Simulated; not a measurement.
The numbers below are computed, except where a source is named.
Species: Fm4+. Configuration: [Xe] 4f14 5d10 5f10 6s1 6p6 7s1 (not the ground configuration). Code: a radial shooting solver on a logarithmic mesh with Libxc functionals. Model: Dirac Kohn-Sham, XLYP, spin-unpolarised, spherical densities, finite nucleus; open shells fill j = l - 1/2 first; Fermi nuclear charge, rms radius 5.89 fm (estimated from 0.836 A^(1/3) + 0.57 fm).

Radial electron density D(r) = 4 pi r^2 rho(r):

```
   r/bohr * D(r) (the largest magnitude, 198, reaches the edge; | marks zero)
 0.002343 |                        *
 0.002728 |                            *
 0.003175 |                               *
 0.003726 |                                   *
 0.004338 |                                      *
  0.00505 |                                         *
 0.005879 |                                           *
 0.006899 |                                            *
 0.008032 |                                            *
  0.00935 |                                           *
  0.01089 |                                          *
  0.01277 |                                        *
  0.01487 |                                       *
  0.01731 |                                       *
  0.02015 |                                        *
  0.02365 |                                            *
  0.02753 |                                                 *
  0.03205 |                                                     *
  0.03762 |                                                      *
  0.04379 |                                                    *
  0.05098 |                                                *
  0.05935 |                                             *
  0.06965 |                                            *
  0.08108 |                                                *
  0.09439 |                                                    *
   0.1099 |                                                     *
    0.129 |                                                *
   0.1501 |                                        *
   0.1748 |                                   *
   0.2051 |                                    *
   0.2388 |                                       *
   0.2779 |                                       *
   0.3236 |                                *
   0.3797 |                      *
   0.4421 |               *
   0.5146 |              *
   0.5991 |             *
   0.7031 |            *
   0.8185 |         *
   0.9528 |       *
    1.109 |     *
    1.302 |   *
    1.515 |  *
    1.764 | *
     2.07 |*
     2.41 *
    2.806 *
    3.266 *
    3.833 *
    4.462 *
    5.195 *
    6.048 *
    7.097 *
```

D(r) has 4 maxima, at r = 0.00747, 0.0370, 0.105, 0.255 bohr, and minima at 0.0160, 0.0653, 0.183 bohr, inside which lie 2.12, 10.78, 30.26 electrons.

The calculation behind this took 0.29 s on one thread (processor not recorded).
